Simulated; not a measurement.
Coupled-cluster diagnostics for the cluster B₃C₂.

Geometry of the doublet (PBE0-D4/def2-SVP):

```
atom   x (Å)   y (Å)   z (Å)
  B1  -1.738   1.956  -0.959
  B2  -0.001  -0.001  -0.002
  B3   1.740  -1.953   0.963
  C4   0.881  -0.991   0.486
  C5  -0.881   0.989  -0.488
```

Correlated methods freeze 5 core orbitals. Another isomer (doublet) lies 1.22 eV lower at PBE0-D4/def2-TZVP; other spin states weren't run for this one.

Estimate the CCSD(T) correlation energy, the shares of MP2 and (T), T1 and the reference's ⟨S²⟩ for: charge 0, doublet, own geometry in def2-TZVPP; and the rough time on 4 threads of Arm Neoverse V2 on a shared host.


```csv
state,basis,correlation (eV),MP2 share (%),(T) share (%),T1,⟨S²⟩ (pure),wall time,remarks
"charge 0, doublet, own geometry",def2-TZVPP,-14.336,84.9,6.6,0.059,2.31 (0.75),41 s,"large T1, spin-contaminated"
```
Customary marks for T1 are 0.02 (closed shells), 0.045 (open shells) and about 0.05 (3d metals). T1 exceeds 0.02 in 1 of 1 rows and 0.045 in 1; the higher it lies, the less the single-reference result can be trusted.
